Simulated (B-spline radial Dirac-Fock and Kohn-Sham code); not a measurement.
**Binding energies of Pu³⁴⁺**

System: Pu³⁴⁺, configuration [Kr] 4d10 4f14; nuclear rms radius 5.8948 fm (A = 244).

Model: ΔSCF Dirac-Fock with Breit, self-energy and vacuum polarisation, finite nucleus, configuration average. Program: an atomic code on a B-spline grid. Electron correlation is not included. Energies are counted from the vacuum level.

All terms are in eV, carry their sign (relaxation lowers the binding energy) and add up to the binding energy; ⟨r⟩ is the mean radius of the orbital in the initial state.

```tsv
subshell	−ε (Koopmans)	relaxation	Breit	QED	binding energy	⟨r⟩ (bohr)
K	123778.8	-87.93	-516.39	-276.83	122897.7	0.013
L1	24362.5	-46.43	-65.13	-46.55	24204.3	0.055
L2	23526.7	-52.16	-107.75	-4.21	23362.6	0.044
L3	19256.1	-45.92	-56.72	-6.27	19147.2	0.055
M1	7043.1	-20.66	-13.50	-11.04	6997.9	0.142
M2	6663.8	-22.17	-22.46	-1.39	6617.8	0.133
M3	5660.7	-18.95	-11.23	-1.76	5628.8	0.152
M4	5067.7	-22.37	-10.17	0.66	5035.9	0.131
M5	4867.6	-21.31	-6.91	0.17	4839.6	0.137
N1	2589.5	-4.55	-3.64	-3.06	2578.2	0.306
N2	2416.0	-4.74	-5.88	-0.37	2405.1	0.304
N3	2142.0	-3.56	-2.76	-0.48	2135.2	0.337
N4	1865.8	-3.91	-2.24	0.15	1859.8	0.331
N5	1814.5	-3.55	-1.42	0.03	1809.6	0.341
N6	1452.9	-4.35	-0.66	0.14	1448.0	0.322
N7	1439.1	-4.14	-0.28	0.09	1434.8	0.327
```

For the deepest level, K (1s), the Breit terms make up -0.420 % of the binding energy, QED -0.225 % and orbital relaxation -0.072 %.

Spin-orbit splittings: 2p 4215.4 eV, 3p 989.1 eV, 3d 196.3 eV, 4p 269.9 eV, 4d 50.21 eV, 4f 13.22 eV.

Going to the tabulated ground configuration of the next ion removes an electron from N7 (4f7/2), computed at 1434.8 eV. NIST lists 1340 ± 70 eV as the ionisation energy of this species (theoretical), -94.80 eV from the computed value.
